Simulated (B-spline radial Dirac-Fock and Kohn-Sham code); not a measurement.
# Subshell cross sections of Bh, photon energy Al Kα (taken as 1486.9 eV)

System: the Bh atom, configuration [Rn] 5f14 6d5 7s2 (predicted ground configuration).

Input file task.json (cfg lists n, l and occupation; rrms is the nuclear radius in fm):

```json
{"items": [{
  "Z": 107,
  "q": 0,
  "cfg": [[1, 0, 2], [2, 0, 2], [2, 1, 6], [3, 0, 2], [3, 1, 6], [3, 2, 10], [4, 0, 2], [4, 1, 6], [4, 2, 10], [4, 3, 14], [5, 0, 2], [5, 1, 6], [5, 2, 10], [5, 3, 14], [6, 0, 2], [6, 1, 6], [6, 2, 5], [7, 0, 2]],
  "A": 270,
  "rrms": 5.9733,
  "do": ["binding", "quiet", "photo", "scan"],
  "hv": [21.22, 40.81, 60, 80, 100, 150, 200, 300, 400, 600, 800, 1000, 1253.6, 1486.9, 2000, 2984.4, 4000, 5414.7, 6000, 8047.8, 9251.7, 12000, 15000, 17479.3, 22162.9, 30000, 40000, 59318.2, 80000, 100000, 150000, 200000]
}]}
```

Command: `python xray_run.py task.json out`

Model: the independent-particle Dirac-Slater model, thresholds from Dirac-Fock. Program: a B-spline atomic structure program. The asymmetry parameter β is from the dipole term alone. Kinetic energies are from the vacuum level. Open shells are spread statistically over j, without multiplet splitting.

```
  subshell  electrons  binding (eV)  kinetic (eV)  σ (kb)      β
N4 (4d3/2)          4        1395.7         91.16     169  -0.06
N5 (4d5/2)          6        1300.6         186.3     294  -0.05
N6 (4f5/2)          6         831.5         655.4     636   0.58
N7 (4f7/2)          8         804.8         682.1     818   0.64
   O1 (5s)          2         637.7         849.2    12.0   0.69
O2 (5p1/2)          2         537.2         949.7    7.71   0.39
O3 (5p3/2)          4         385.4        1101.5    48.0   0.80
O4 (5d3/2)          4         237.9        1249.0    52.7   0.63
O5 (5d5/2)          6         215.5        1271.4    81.2   1.12
O6 (5f5/2)          6         43.69        1443.2    74.9   0.99
O7 (5f7/2)          8         39.69        1447.2    94.6   1.03
   P1 (6s)          2         108.1        1378.8    3.14   0.91
P2 (6p1/2)          2         72.89        1414.0    1.90   0.75
P3 (6p3/2)          4         44.34        1442.6    8.58   0.96
P4 (6d3/2)          2          8.02        1478.9    2.41   0.76
P5 (6d5/2)          3          6.61        1480.3    3.31   1.22
   Q1 (7s)          2          8.71        1478.2   0.382   0.96
```

Branching ratios of the spin-orbit partners (statistical value in brackets): 4d 1.73 (1.50), 4f 1.29 (1.33), 5p 6.22 (2.00), 5d 1.54 (1.50), 5f 1.26 (1.33), 6p 4.51 (2.00), 6d 1.37 (1.50).

Values without a named source are computed, but for edge energies of neutral atoms, which are taken from tables.
